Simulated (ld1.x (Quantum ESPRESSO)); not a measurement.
Varying the TM semilocal potential for Fr

Base potential:

* Element: francium
* Generator: ld1.x (Quantum ESPRESSO) 7.5
* Type: norm-conserving Troullier–Martins (semilocal form)
* Functional: PBEsol
* Relativity: scalar-relativistic
* Frozen core: [Rn]
* Valence charge: 1
* Reference configuration: 7s1 7p0
* Partial waves: 7s (bound): rc 4.05 bohr; 7p (bound, empty): rc 4.05 bohr; 6d channel at 0.3 Ry: rc 3.20 bohr
* Local potential: the d channel
* Core correction: a·sin(br)/r model core inside 2.30 bohr

Cutoffs, loose and tight: the cutoffs (Ry, on a coarse ladder) from which the occupation-weighted sum of valence levels, in a spherical-Bessel basis at the reference potential, stays within 10 and 1 mRy of its value at 400 Ry. They do not see the model core or the augmentation charge, which bear on the density cutoff. Test errors are all-electron minus pseudo excitation energies from the reference, over the configurations 7s0.5 7p0; 7s0 7p1. A dash means not determined; rows that change the core or the reference have their own tests.

A semilocal file is local in each channel, so a ghost entry of none says nothing of the separable form that plane-wave codes build from it.

```tsv
change	outcome	cutoff, loose	cutoff, tight	bound ghosts	largest test error (meV)
base	generated	6 Ry	6 Ry	none	-9.5
core correction a·sin(br)/r model core inside 1.32 bohr	generated	6 Ry	6 Ry	none	-9.7
core correction a·sin(br)/r model core inside 1.72 bohr	generated	6 Ry	6 Ry	none	-9.6
core correction a·sin(br)/r model core inside 1.96 bohr	generated	6 Ry	6 Ry	none	-9.6
core correction a·sin(br)/r model core inside 2.50 bohr	generated	6 Ry	6 Ry	none	-9.5
core correction a·sin(br)/r model core inside 2.86 bohr	generated	6 Ry	6 Ry	none	-9.5
core correction a·sin(br)/r model core inside 3.06 bohr	generated	6 Ry	6 Ry	none	-9.6
core correction a·sin(br)/r model core inside 3.52 bohr	generated	6 Ry	6 Ry	none	-9.2
core correction a·sin(br)/r model core inside 3.74 bohr	generated	6 Ry	6 Ry	none	-8.2
```

Time and hardware: 9 timed runs behind this took 0.74 to 0.75 s of wall time each (median 0.75 s), on one thread (processor not recorded).
